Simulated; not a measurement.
The gradient vanishes at this geometry of In2H4 (point group D2h).

```xyz
6

In     0.0000     0.0000    -1.3027
In     0.0000     0.0000     1.3027
H      0.0000     0.0000    -2.9672
H      0.0000     0.0000     2.9672
H      1.3598     0.0000     0.0000
H     -1.3598     0.0000     0.0000
```
Charge 0, spin multiplicity 1.

Question: Minimum or saddle, according to PBE-D3(BJ)/def2-TZVP with def2 ECPs, restricted as run?

Answer: Saddle of order 2, 980i, 877i cm⁻¹. Harmonic wavenumbers (cm⁻¹): 980i, 877i, 52, 216, 317, 425 (the lowest ones). The lowest imaginary mode moves mainly H6, H5. Stepping along it and relaxing lowers the energy by 36.3 kcal/mol: the network is kept, and the end is three-dimensional, 7 bonds (2 H with 2 neighbours, 2 In with 4 neighbours) (that point against this one: H–In 1.70/2.04 against 1.66/1.88 Å; In–In 2.52 against 2.61 Å; sorted bond angles differing by up to 20°; H–In–H–In torsions 55/165° against 0/180°), and the point group is then C2v (saddle of order 2, 378i, 211i cm⁻¹). Further pushes lead 16.9 kcal/mol lower still, to a minimum (three-dimensional, 5 bonds (1 In with 2 neighbours, 1 In with 4 neighbours); Cs). The finite-difference Hessian keeps the D3 coordination weights fixed. Another start of this set ends 1.13 kcal/mol lower than the final point ([InH2][InH2]; D2d). Spin–orbit coupling is left out, which matters for heavy atoms.
